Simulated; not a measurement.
Compare A (`B[SiH2][SiH](C)F`) with its isomer B (`BC(F)([SiH3])[SiH3]`).

Calculated with an electronic-structure code (gas phase, PBE0-D4/def2-TZVP geometries, no zero-point term in ΔE). CCSD(T)/CBS adds triple-zeta CCSD(T) − MP2 to the extrapolated MP2 energy (def2 sets, frozen cores). Functionals use def2-TZVPP. B3LYP here is the variant with VWN-RPA as its local correlation; programs differ in this. One conformer a species, not always the lowest.

(1) Which is lower in electronic energy at CCSD(T)/CBS, and by how much? (An estimate is asked.)

(2) Give E(B) − E(A) in kcal/mol with B3LYP-D4, B2PLYP, CCSD/def2-TZVPP, ωB97M-V, MP2/def2-TZVPP, PBE0-D4, r2SCAN-D4. (Estimate.)

Largest T1 diagnostic: 0.014.

## Answers

(1) Computed: A, by 50.2 kcal/mol.

(2) The calculation gave: B3LYP-D4 48.0, B2PLYP 49.5, CCSD/def2-TZVPP 50.1, ωB97M-V 46.3, MP2/def2-TZVPP 49.6, PBE0-D4 49.9, r2SCAN-D4 49.7. None reverses the order clearly.

In def2-TZVPP, CCSD(T) changes the Hartree–Fock value by −1.9 kcal/mol (the triples alone add −0.8 kcal/mol) and MP2 changes it by −1.6 kcal/mol. The D4 term adds −1.6 kcal/mol with B3LYP and −0.8 kcal/mol with PBE0; it sums over pairs of atoms, weighted by their polarisabilities, and B3LYP, whose exchange is more repulsive, gets the larger term.

Wall-clock times of runs on species here (13 atoms): PBE0-D4/def2-TZVPP single point (2 runs), 3.1 to 3.3 s each; CCSD(T)/def2-TZVPP single point (2 runs), 2.8 to 3.1 min each. They ran on 4 threads of AMD EPYC 7B13 or Arm Neoverse V2. The hosts were shared, so the times are rough. The program was a development build.
